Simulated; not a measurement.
`F[SiH2]NC[SiH3]` + H₂O → `OCN[SiH2]F` + SiH₄  (formal hydrolysis of a C–Si bond)

Computed with an electronic-structure code on PBE0-D4/def2-TZVP structures; ΔE is electronic, products minus reactants. CCSD(T)/CBS is the MP2 limit (def2-TZVPP, def2-QZVPP) plus CCSD(T) − MP2 in def2-TZVPP, frozen cores. This one scheme is used for every species. DFT in def2-TZVPP. B3LYP here is the variant with VWN-RPA as its local correlation; programs differ in this. One conformer a species, not always the lowest.

| level | ΔE (kcal/mol) | difference from CCSD(T)/CBS |
| --- | --- | --- |
| PBE-D4 | 8.0 | -1.5 |
| PBE0-D4 | 8.3 | -1.2 |
| ωB97X-V | 6.7 | -2.8 |
| ωB97M-V | 8.0 | -1.5 |
| B2PLYP | 6.4 | -3.1 |
| PBE | 6.6 | -2.9 |
| r2SCAN | 7.0 | -2.5 |
| PBE0 | 7.1 | -2.4 |
| B3LYP | 5.1 | -4.4 |
| MP2/def2-TZVPP | 9.2 | -0.3 |
| CCSD(T)/def2-TZVPP | 7.6 | -1.9 |
| HF/def2-QZVPP | 3.2 | -6.3 |
| MP2/def2-QZVPP | 10.4 | 0.9 |
| SCS-MP2/def2-QZVPP | 8.6 | -0.9 |
| HF/CBS(def2) | 3.2 | -6.3 |
| MP2/CBS(def2) | 11.0 | 1.5 |
| CCSD(T)/CBS | 9.5 | 0 |

Largest T1 diagnostic among the species: 0.011.

The D4 term adds +2.3 kcal/mol with B3LYP and +1.3 kcal/mol with PBE0; it sums over pairs of atoms, weighted by their polarisabilities, and B3LYP, whose exchange is more repulsive, gets the larger term. In def2-TZVPP, CCSD(T) changes the Hartree–Fock value by +4.7 kcal/mol (the triples alone add +0.3 kcal/mol) and MP2 changes it by +6.3 kcal/mol.

CCSD(T)/CBS has its own doubt, a few kJ/mol and more with outer-core shells, so smaller differences from it don't rank the levels.

Wall times of runs on species here (3 to 13 atoms): PBE-D4/def2-TZVPP single point (4 runs), 0.25 to 2.5 s each; wB97X-V/def2-TZVPP single point (4 runs), 0.5 to 6.5 s each; PBE0-D4/def2-TZVP vibrational analysis (3 runs), 0.8 s to 4.8 min each; CCSD(T)/def2-TZVPP single point (4 runs), 0.3 s to 2.8 min each. They ran on 2 to 4 threads of Arm Neoverse V1 or Intel Xeon 6975P-C (where recorded). Some hosts were shared, so the times are rough. The program was a development build.
